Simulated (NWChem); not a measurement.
```tsv
	SMILES	formula	geometry optimised at
A	[F][SnH3]	SnH3F	PBE0/def2-SVP
B	[SeH][Cd][I]	CdHSeI	PBE0/def2-SVP
C	[GaH]([F])[NH2]	GaNH3F	B3LYP/6-31G* (spherical d)
D	[F][Mg][SeH]	MgHSeF	PBE0/def2-SVP
```

Task: Rank by vertical ionisation energy (ΔSCF), lowest first, as NWChem gives it at B3LYP/def2-SVPD; def2 core potentials past Kr. Flexible species stand in one conformer each, which need not be the lowest.

Result: B (8.99 eV), D (9.56 eV), C (10.35 eV), A (11.79 eV)
